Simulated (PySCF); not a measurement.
# Ionisation energy of Ds¹⁰⁸⁺ by level of theory

Ds¹⁰⁸⁺ 1s2 (1S) → Ds¹⁰⁹⁺ 1s1 (2S), as a difference of total energies. Computed with PySCF 2.14 in an even-tempered Gaussian basis (15 s from 480 bohr⁻², ratio 2.2; 7 p from 720 bohr⁻², ratio 2.4; 4 d from 2200 bohr⁻², ratio 2.4; 3 f from 3200 bohr⁻², ratio 2.4; 3 g from 4900 bohr⁻², ratio 2.4), with the spin-free X2C one-electron Hamiltonian (Gaussian nucleus). Correlated levels: nothing frozen; virtual orbitals above 40 to 60 times the deepest correlated orbital energy dropped. The calculations carry no spin-orbit coupling.

```csv
method,ionisation energy (eV)
UHF,201859.3
LDA,201713.6
PBE,201956.3
PBE0,201932.2
r2SCAN,201927.4
PBEsol,201868.0
MN15,202270.3
MP2 (all electrons),201863.4
SCS-MP2 (all electrons),201864.3
```

Problem. How much does correlation contribute at MP2 (all electrons)?

Solution. 201863.4 − (201859.3) = 4.1 eV, measured against UHF.

For this ion Breit and QED terms and the two-electron picture change, all absent here, outweigh the differences among the correlated methods.

For comparison: 201112 ± 15 eV (theoretical estimate listed by NIST; NIST Atomic Spectra Database, ionization energies).
